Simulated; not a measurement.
The numbers below are computed, except where a source is named.
Effect of the nuclear size on the lawrencium ion Lr+, [Rn] 5f14 7s2. Level of theory: Dirac Kohn-Sham, BLYP, spin-unpolarised, spherical densities, finite nucleus; Fermi nuclear charge, rms radius 5.95 fm (a radial shooting solver on a logarithmic mesh with Libxc functionals). The rms radius is varied about that value; shifts are against it.

rms radius (fm)  total energy shift (eV)  density at nucleus (e/bohr^3)  1s1/2 shift (meV)  2s1/2 shift (meV)  5p1/2 shift (meV)  6s1/2 shift (meV)  6p1/2 shift (meV)  7s1/2 shift (meV)  7p1/2 (empty) shift (meV)
4.7691                              -399                      1.856e+07            -148000             -28400              -55.1               -101              -2.19              -7.74                       2.29
5.4589                              -168                      1.678e+07             -62500             -11900              -23.3              -42.6             -0.938              -3.26                      0.962
5.9465                                 0                      1.575e+07              0.000              0.000              0.000              0.000              0.000              0.000                      0.000
6.2022                              89.7                      1.526e+07              33300               6360               12.5               22.7              0.509               1.73                     -0.512
6.7433                               283                      1.433e+07             105000              20000               39.4               71.5               1.62               5.46                      -1.61

Slopes of the eigenvalues against <r^2> in GHz/fm^2, as finite differences over the two radii next to the reference (eigenvalue slopes, not the field-shift constants of lines): 1s1/2 2670000, 2s1/2 511000, 5p1/2 997, 6s1/2 1820, 6p1/2 40.4, 7s1/2 139, 7p1/2 (empty) -41.1.

Time and hardware: 5 timed runs behind this took 0.17 to 0.19 s of wall time each (median 0.17 s), on one thread (processor not recorded).
